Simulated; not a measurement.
Reactions of CH$_{4}$FGa (`[CH3][GaH][F]`).

Gas-phase electronic energies from the program, PBE0-D4/def2-TZVP geometries. CCSD(T)/CBS is the MP2 limit (def2-TZVPP, def2-QZVPP) plus CCSD(T) − MP2 in def2-TZVPP, frozen cores. This one scheme is used for every species. Functionals use def2-TZVPP. B3LYP here is the variant with VWN-RPA as its local correlation; programs differ in this. Elements past krypton have def2 core potentials. For Ga, I outer-core shells are correlated without core-valence functions, which leaves a few kJ/mol of doubt a bond. Scalar relativity is left out up to krypton. Each species was taken in one conformer, which may not be the lowest.

| reaction | CCSD(T)/CBS(def2) (kJ/mol) |
| --- | --- |
| `[CH3][GaH][F]` + `[OH][Al]([OH])[O][SiH3]` → `C[O][Al]([OH])[O][SiH3]` + `[F][GaH2]` | 108 |
| `[CH3][GaH][F]` + `[NH2][Al]([OH])[SiH3]` → `C[O][Al]([NH2])[SiH3]` + `[F][GaH2]` | ? |
| `[CH3][GaH][F]` + HI → `[F][GaH][I]` + CH₄ | -139 |
| `[CH3][GaH][F]` + NH₃ → `[CH3][GaH][NH2]` + H–F | 46 |

(1) Fill in the missing values. (Best estimate.)

Largest T1 diagnostic: 0.014, for `[F][GaH2]`.

## Answers

(1) Computed: `[CH3][GaH][F]` + `[NH2][Al]([OH])[SiH3]` → `C[O][Al]([NH2])[SiH3]` + `[F][GaH2]`: +107.0 kJ/mol.

Wall-clock times of runs on species here: PBE0-D4/def2-TZVP vibrational analysis (10 runs), 1.2 s to 2.8 min each. They ran on 2 to 4 threads of AMD EPYC 7R13 or Arm Neoverse V1 (where recorded), plus one NVIDIA H100 GPU for one of the runs. Some shared hosts and GPUs; development build.
